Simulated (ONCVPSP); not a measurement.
Logarithmic derivatives: Al (Z = 13), ONCV

- Element: aluminium
- Generator: ONCVPSP 4.0.1
- Type: optimised norm-conserving Vanderbilt (ONCV)
- Functional: PBE
- Relativity: scalar-relativistic
- Frozen core: [Ne]
- Valence charge: 3
- Reference configuration: 3s2 3p1
- Partial waves: 3s: rc 2.05 bohr, ncon 4, nbas 7, qcut 2.7 1/bohr, 2 projectors, debl 1.5 Ha; 3p: rc 2.20 bohr, ncon 4, nbas 9, qcut 4.4 1/bohr, 2 projectors, debl 2.4 Ha; d scattering state at 0.21 Ha: rc 2.30 bohr, ncon 5, nbas 8, qcut 4.2 1/bohr, 2 projectors, debl 3.4 Ha
- Local potential: polynomial inside 2.00 bohr (lpopt 5, dvloc0 6 Ha)
- Core correction: none

The phase is arctan(r·R′/R) of the radial function R(r), unwrapped; energies in Ha, scanned from -2 to 5 Ha. A pole is an energy at which the radial function vanishes at the test radius. The pseudo phase is shifted by a multiple of π to meet the all-electron one at the reference energy, and phase errors are pseudo minus all-electron; the curves can meet again beyond the range given. Levels narrower than the energy grid can be missing from the lists of poles.

For each channel, where are the poles, and over which energies does the pseudopotential scatter like the atom?

```json
{"channel": "s", "radius (bohr)": "2.08", "reference energy (Ha)": "-0.28", "poles, all-electron": "1.25", "poles, pseudo": "1.25", "unbroken range about the reference energy with phases within 0.05 rad": "below 3.2", "phase error 1 Ha above the reference energy (rad)": "-0.000"}
{"channel": "p", "radius (bohr)": "2.24", "reference energy (Ha)": "-0.10", "poles, all-electron": "1.32", "poles, pseudo": "1.30, 3.71", "unbroken range about the reference energy with phases within 0.05 rad": "below 2.8", "phase error 1 Ha above the reference energy (rad)": "-0.004"}
{"channel": "d", "radius (bohr)": "2.33", "reference energy (Ha)": "0.21", "poles, all-electron": "1.46, 4.95", "poles, pseudo": "1.47", "unbroken range about the reference energy with phases within 0.05 rad": "the whole range", "phase error 1 Ha above the reference energy (rad)": "+0.002"}
```

Note: no bound ghost flagged; GHOST(+) flagged for p at 103.4 eV.

Phases in the d channel:

```
E (Ha)  all-electron  pseudo
 -1.98         1.306   1.306
 -1.62         1.273   1.273
 -1.26         1.226   1.226
 -0.90         1.153   1.153
 -0.54         1.022   1.022
 -0.18         0.725   0.725
  0.18        -0.087  -0.087
  0.54        -0.988  -0.988
  0.90        -1.339  -1.337
  1.26        -1.504  -1.502
  1.62        -1.620  -1.617
  1.98        -1.745  -1.740
  2.34        -1.976  -1.965
  2.70        -2.872  -2.836
  3.06        -4.144  -4.138
  3.42        -4.444  -4.443
  3.78        -4.558  -4.557
  4.14        -4.622  -4.621
  4.50        -4.667  -4.665
  4.86        -4.703  -4.699
```

Timing: the ONCVPSP run behind this took 3 s (wall time) on one thread (processor not recorded).
